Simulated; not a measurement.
The numbers below are computed, except where a source is named.
Species: He+. Configuration: 1s1 (the NIST ground configuration). Code: a radial shooting solver on a logarithmic mesh with Libxc functionals. Model: non-relativistic Kohn-Sham, PBEsol, spin-unpolarised, spherical densities, point nucleus; without spin polarisation the odd electron is poorly described.

Normalised radial functions P(r) = r R(r), r in bohr:

```
   r/bohr * 1s (the largest magnitude, 1.01, reaches the edge; | marks zero)
  0.03951 |          *
  0.04637 |            *
  0.05398 |             *
  0.06284 |               *
  0.07316 |                  *
  0.08517 |                    *
  0.09915 |                       *
   0.1154 |                          *
   0.1355 |                              *
   0.1577 |                                 *
   0.1836 |                                     *
   0.2137 |                                        *
   0.2488 |                                            *
   0.2896 |                                               *
   0.3372 |                                                  *
   0.3957 |                                                    *
   0.4606 |                                                      *
   0.5363 |                                                      *
   0.6243 |                                                     *
   0.7268 |                                                   *
   0.8461 |                                               *
    0.985 |                                          *
    1.156 |                                   *
    1.346 |                            *
    1.567 |                      *
    1.824 |               *
    2.123 |          *
    2.472 |      *
    2.877 |   *
```

1s: eigenvalue -38.642 eV, 0 radial nodes, <r> = 0.788 bohr, 90 % of the charge inside 1.41 bohr.

Cost: the run behind this took 0.02 s on one thread (processor not recorded).
